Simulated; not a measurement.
Ac, 89 electrons, occupied as [Rn] 6d1 7s2. Method: scalar-relativistic Kohn-Sham, PBE, spin-polarised, spherical densities, finite nucleus; open shells are filled with parallel spins first (spin-orbit coupling, left out, can overturn this in heavy ions); Fermi nuclear charge, rms radius 5.6697 fm; computed with a radial shooting solver on a logarithmic mesh with Libxc functionals.

Radial electron density D(r) = 4 pi r^2 rho(r):

```
   r/bohr * D(r) (the largest magnitude, 173, reaches the edge; | marks zero)
 0.000662 |  *
0.0009117 |    *
 0.001256 |       *
 0.001743 |           *
   0.0024 |                *
 0.003305 |                       *
 0.004552 |                              *
 0.006268 |                                    *
 0.008702 |                                       *
  0.01198 |                                      *
   0.0165 |                                   *
  0.02273 |                                     *
   0.0313 |                                              *
  0.04345 |                                                      *
  0.05983 |                                                *
   0.0824 |                                           *
   0.1135 |                                                   *
   0.1563 |                                            *
   0.2169 |                              *
   0.2987 |                                    *
   0.4114 |                          *
   0.5665 |            *
   0.7802 |         *
    1.074 |     *
    1.492 |  *
    2.054 | *
    2.829 |*
    3.895 *
    5.364 *
    7.447 *
    10.26 *
    14.12 *
```

D(r) has 4 maxima, at r = 0.00913, 0.0445, 0.124, 0.308 bohr, and minima at 0.0182, 0.0785, 0.220 bohr, inside which lie 1.85, 10.89, 30.13 electrons.

Timing: the calculation behind this needed 3.4 s (wall time) on one thread (processor not recorded).
